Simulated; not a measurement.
Calculated with an electronic-structure code (gas phase, PBE0-D4/def2-TZVP geometries, no zero-point term in ΔE). CCSD(T)/CBS is the MP2 limit (def2-TZVPP, def2-QZVPP) plus CCSD(T) − MP2 in def2-TZVPP, frozen cores. Functionals use def2-TZVPP. B3LYP here is the variant with VWN-RPA as its local correlation; programs differ in this. Elements past krypton have def2 core potentials. For Ga, Sn outer-core shells are correlated without core-valence functions, which leaves a few kJ/mol of doubt a bond. Scalar relativity is left out up to krypton. One conformer a species, not always the lowest.

`[SiH3][CH2][SnH2][Cl]` + `[OH][GaH][SH]` → `[SiH3][GaH][SH]` + `O[CH2][SnH2][Cl]`  (redistribution)

`[SiH3][CH2][SnH2][Cl]`:

Z-matrix (Å, degrees):
```
Si
C 1 1.871
H 1 1.484 2 110.5
H 1 1.488 2 110.6 3 120.8
H 1 1.488 2 109.5 3 -119.8
Sn 2 2.134 1 114.5 3 62.3
H 2 1.094 1 110.0 3 -177.3
H 2 1.093 1 110.6 3 -58.4
Cl 6 2.339 2 105.8 1 -61.2
H 6 1.704 2 113.0 1 54.3
H 6 1.705 2 113.0 1 -176.3
```

`[OH][GaH][SH]`:

Z-matrix (Å, degrees):
```
Ga
S 1 2.188
O 1 1.786 2 112.6
H 1 1.554 2 124.3 3 180.0
H 2 1.345 1 92.3 3 -0.0
H 3 0.959 1 114.2 2 179.9
```

`[SiH3][GaH][SH]`:

Cartesian coordinates in Å:
```
Si 0.248 -1.296 0.041
Ga 0.333 1.056 0.530
S -0.971 2.420 -0.610
H -0.725 -1.576 -1.049
H -0.163 -2.065 1.248
H 1.587 -1.790 -0.385
H 1.220 1.793 1.589
H -1.530 1.458 -1.363
```

`O[CH2][SnH2][Cl]`:

Z-matrix (Å, degrees):
```
C
Sn 1 2.153
O 1 1.412 2 107.3
H 1 1.096 2 106.9 3 121.1
H 1 1.097 2 109.0 3 -121.9
Cl 2 2.342 1 105.8 3 -95.9
H 2 1.700 1 113.0 3 19.9
H 2 1.707 1 113.0 3 149.7
H 3 0.961 1 108.9 2 172.5
```

```json
{"level": "PBE0-D4", "ΔE (kJ/mol)": "144.5"}
{"level": "ωB97X-V", "ΔE (kJ/mol)": "155.7"}
{"level": "B2PLYP", "ΔE (kJ/mol)": "160.0"}
{"level": "PBE0", "ΔE (kJ/mol)": "142.2"}
{"level": "B3LYP", "ΔE (kJ/mol)": "145.0"}
{"level": "HF/def2-TZVPP", "ΔE (kJ/mol)": "159.7"}
{"level": "CCSD(T)/def2-TZVPP", "ΔE (kJ/mol)": "163.9"}
{"level": "HF/def2-QZVPP", "ΔE (kJ/mol)": "161.2"}
```

(1) What does CCSD(T)/CBS give? (An estimate is asked.)

Largest T1 diagnostic among the species: 0.014.

Answers

(1) Computed: +164.0 kJ/mol. The listed levels differ from it by -19.5, -8.3, -4.0, -21.8, -19.0, -4.3, -0.1, -2.8 kJ/mol.

In def2-TZVPP, CCSD(T) changes the Hartree–Fock value by +4.3 kJ/mol (the triples alone add +1.0 kJ/mol) and MP2 changes it by +20.9 kJ/mol. The D4 term adds +4.3 kJ/mol with B3LYP and +2.3 kJ/mol with PBE0; it sums over pairs of atoms, weighted by their polarisabilities, and B3LYP, whose exchange is more repulsive, gets the larger term. From PBE to PBE0 (25 % exact exchange), in def2-TZVPP and without D4, ΔE moves by +6.5 kJ/mol.

CCSD(T)/CBS has its own doubt, a few kJ/mol and more with outer-core shells, so smaller differences from it don't rank the levels.

Wall-clock times of runs on species here (6 to 11 atoms): PBE0-D4/def2-TZVPP single point (4 runs), 1.8 to 4.2 s each on 2 to 4 threads; wB97X-V/def2-TZVPP single point (4 runs), 4.3 to 11 s each on 2 to 4 threads; MP2/def2-QZVPP single point (4 runs), 10 to 27 s each on 2 to 4 threads; PBE0-D4/def2-TZVP relaxation (4 runs), 16 to 70 s each on 2 to 4 threads; PBE0-D4/def2-TZVP vibrational analysis (2 runs), 51 s to 2.4 min each on 2 threads; CCSD(T)/def2-TZVPP single point (4 runs), 23 s to 4.2 min each on 2 to 4 threads. They ran on Arm Neoverse V1 or Intel Xeon Platinum 8259CL (where recorded). Some hosts were shared, so the times are rough. The program was a development build.
